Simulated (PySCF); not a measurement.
Two species compared at the same levels of theory.

First species: C2H3F4NO4S2.
InChI=1S/C2H3F4NO4S2/c1-7(13(6,10)11)12(8,9)2(3,4)5/h1H3

Second species: C7H9NSi.
Structure used (GFN2-xTB), in Å, numbered top down from 1:
```xyz
18
C7H9NSi angstrom
C      3.7372   -0.3350    1.2224
C      2.8945   -0.1788    0.3871
C      1.8664   -0.0027   -0.6088
Si     0.3217   -1.0383   -0.1894
C     -0.9208   -0.3180    1.0760
C     -2.0597   -0.4009    0.0274
C     -2.8133    0.8148   -0.0730
N     -3.3744    1.8083   -0.1649
C     -1.2376   -0.7042   -1.2505
H      4.4880   -0.4589    1.9439
H      2.2622   -0.3060   -1.5801
H      1.6126    1.0580   -0.6732
H      0.6396   -2.4568    0.0005
H     -1.1310   -0.8801    1.9819
H     -0.7254    0.7125    1.3706
H     -2.7432   -1.2216    0.2567
H     -1.6504   -1.5191   -1.8388
H     -1.1754    0.1684   -1.8994
```

Levels: PBE0/pcSseg-1 for dipole moment, HOMO energy, LUMO energy and HOMO–LUMO gap; GFN2-xTB for rotational constant A and rotational constant C. Geometries: GFN2-xTB. Each structure is a single optimised conformer of the isolated species, non-relativistic unless stated. Electronic properties by PySCF.

The conformers computed, where there is a choice (atom-mapped SMILES and torsion angles):
- `[CH3:1][N:2]([S:3](=[O:4])(=[O:5])[F:6])[S:7](=[O:8])(=[O:9])[C:10]([F:11])([F:12])[F:13]`: C1–N2–S3–O4 -150°, C1–N2–S7–O8 -140°, N2–S7–C10–F11 -126°
- `[CH:1]#[C:2][CH2:3][Si@H:4]1[CH2:5][C@@H:6]([C:7]#[N:8])[CH2:9]1`: C2–C3–Si4–C5 82°

Values for the first species:

```
Dipole moment         : 3.41 D
HOMO energy           : -9.72 eV
LUMO energy           : -0.21 eV
HOMO–LUMO gap         : 9.51 eV
Rotational constant A : 1.068 GHz
Rotational constant C : 0.535 GHz
```

Estimate the same properties for the second species, and the change in each.

| property | first | second | second less first |
| --- | --- | --- | --- |
| dipole moment | 3.41 D | 3.91 D | +0.50 D |
| HOMO energy | -9.72 eV | -7.70 eV | +2.02 eV |
| LUMO energy | -0.21 eV | -0.08 eV | +0.13 eV |
| HOMO–LUMO gap | 9.51 eV | 7.62 eV | -1.89 eV |
| rotational constant A | 1.068 GHz | 3.370 GHz | +2.302 GHz |
| rotational constant C | 0.535 GHz | 0.624 GHz | +0.089 GHz |

On the first: The dipole equals about 11.4 × 10⁻³⁰ C·m (1 D = 3.33564 × 10⁻³⁰ C·m). A dipole of 3.41 D is allowed in C1, and pure rotational transitions are dipole-allowed. GFN2-xTB frequencies show an imaginary mode (37i cm⁻¹), so this geometry is no minimum at that level.

On the second: A dipole of 3.91 D is allowed in C1, and pure rotational transitions are dipole-allowed. The dipole equals about 13.1 × 10⁻³⁰ C·m (1 D = 3.33564 × 10⁻³⁰ C·m).

Of two timed runs behind this (PBE0/pcSseg-1 NMR shielding; inputs of 16 to 18 atoms), the shorter took 81 s of wall time and the longer 95 s, on one thread of Intel Xeon at 2.7 GHz (where recorded). Some hosts were shared with other jobs.
